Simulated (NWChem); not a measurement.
System: AlH₂OF₃; SMILES of its parts O.[F][Al]([F])[F]

Here is an NWChem input.

```
start job
memory heap 200 mb stack 900 mb global 1100 mb
geometry units angstroms noautoz
  Al     0.175010    -0.055908    -0.183671
  F      1.790553    -0.423295    -0.156243
  F     -0.899134    -1.306175    -0.436704
  F     -0.266100     1.462765    -0.712410
  O     -0.367221     0.251234     1.662677
  H     -0.721550     1.148009     1.759550
  H     -1.068128    -0.370644     1.910050
end
basis spherical
  Al library def2-svp
  F library def2-svp
  O library def2-svp
  H library def2-svp
end
dft
  xc xcamb88 1.00 lyp 1.0 hfexch 1.00
  cam 0.33 cam_alpha 0.0 cam_beta 1.0
  iterations 150
  mulliken
end
task dft energy
```

All runs use the structure optimised with PBE0/def2-SVP.

Predict the main results of this run. (LC-BLYP (range parameter 0.33 per bohr)/def2-SVP.) Quantities: energy (Ha); highest occupied level (eV); orbital gap (eV); dipole (D).

The energy (Ha) is -617.52 and the highest occupied level (eV) is -12.37. The orbital gap (eV) is 13.55 and the dipole (D) is 5.26.
